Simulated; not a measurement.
One start relaxed at several levels (unnamed code in def2-TZVP; PBE unrestricted, r2SCAN unrestricted, B3LYP (VWN5) unrestricted, PBE0 unrestricted): [C2H5Si]+, multiplicity 1.

```xyz
8

C      1.9952    -0.1562     0.1943
Si     0.3023    -0.0195     0.0226
C     -1.5615     0.1100    -0.1509
H      2.4638    -0.8509     0.8581
H      2.6744     0.4926    -0.3828
H     -1.8595     1.1772    -0.3160
H     -1.9466    -0.4932    -0.9703
H     -2.0681    -0.2598     0.7450
```
Charge +1, spin multiplicity 1.

Bonds are judged by distance (1.2 times the sum of covalent radii, 1.32 for bridging hydrogen, 1.5 where pieces are held stiffly; atoms across a flat four-ring of two O, N, S or halogen bridges, and doubly bridged s-block atoms, are not joined).

```json
[
 {"level": "PBE", "first stationary point": "minimum", "lowering from it (kcal/mol)": "0.0", "final structure": "same bonds", "point group": "Cs", "C–Si bonds (Å)": "1.710 to 1.842", "C–H bonds (Å)": "1.096 to 1.105", "lowest mode (cm⁻¹)": "91", "rough cost (core-s, shared machine)": "200"},
 {"level": "r2SCAN", "first stationary point": "minimum", "lowering from it (kcal/mol)": "0.0", "final structure": "same bonds", "point group": "Cs", "C–Si bonds (Å)": "1.715 to 1.832", "C–H bonds (Å)": "1.089 to 1.098", "lowest mode (cm⁻¹)": "94", "rough cost (core-s, shared machine)": "300"},
 {"level": "B3LYP (VWN5)", "first stationary point": "minimum", "lowering from it (kcal/mol)": "0.0", "final structure": "same bonds", "point group": "Cs", "C–Si bonds (Å)": "1.704 to 1.842", "C–H bonds (Å)": "1.088 to 1.096", "lowest mode (cm⁻¹)": "97", "rough cost (core-s, shared machine)": "300"},
 {"level": "PBE0", "first stationary point": "minimum", "lowering from it (kcal/mol)": "0.0", "final structure": "same bonds", "point group": "Cs", "C–Si bonds (Å)": "[?]", "C–H bonds (Å)": "[?]", "lowest mode (cm⁻¹)": "92", "rough cost (core-s, shared machine)": "300"}
]
```

Question: Estimate the withheld PBE0 entries.

Answer: 
- PBE0, C–Si bonds (Å): 1.686 to 1.827
- PBE0, C–H bonds (Å): 1.090 to 1.097

No other multiplicity that converged ends lower.
PBE, B3LYP (VWN5), PBE0: At the end point <S²> = 0.00.
r2SCAN: <S²> is 0.17 against 0.00 for a pure state.
